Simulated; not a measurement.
Problem. The table gives one normalised radial function P(r) = r R(r) (large component) of Fr2+ in [Hg] 6p5 (r in bohr). Calculated with a radial shooting solver on a logarithmic mesh with Libxc functionals: Dirac Kohn-Sham, PBE, spin-unpolarised, spherical densities, finite nucleus; open shells fill j = l - 1/2 first; Fermi nuclear charge, rms radius 5.6951 fm.

r,P
0.001501,0.0001
0.002067,0.0002
0.002823,0.0005
0.003888,0.0010
0.005355,0.0021
0.007315,0.0045
0.01007,0.0097
0.01387,0.0206
0.01895,0.0419
0.0261,0.0832
0.03566,0.1525
0.04911,0.2572
0.06762,0.3731
0.09239,0.4243
0.1272,0.2945
0.1752,-0.0784
0.2394,-0.4990
0.3296,-0.5740
0.4539,-0.0480
0.6202,0.7201
0.854,1.1395
1.176,0.9442
1.607,0.4950
2.213,0.1584
3.047,0.0282
4.163,0.0025
5.733,0.0001
7.895,0.0000
10.79,0.0000

Which n and l does it have? It may be an empty orbital.

Solution. n = 5, l = 2: the number of nodes gives n - l - 1 = 2, the rise at small r points to l (for j = l - 1/2 the large component starts outside the nucleus as r^gamma with gamma = sqrt(l^2 - (Z/c)^2) = 1.90 and the r^(l+1) term takes over further out; the orbital of l - 1 with the same j starts with the same power, but with a larger coefficient, and does not steepen), and the extent must fit the shell. The curve is that of 5d3/2; the two j differ most near the nucleus, where j = l - 1/2 has the larger amplitude, and in heavy atoms j = l - 1/2 is also the more compact. 5d3/2: eigenvalue -76.049 eV, 2 radial nodes at r = 0.166, 0.463 bohr, <r> = 1.02 bohr, 90 % of the charge inside 1.49 bohr.

The run behind this needed 0.17 s (wall time) on one thread (processor not recorded).
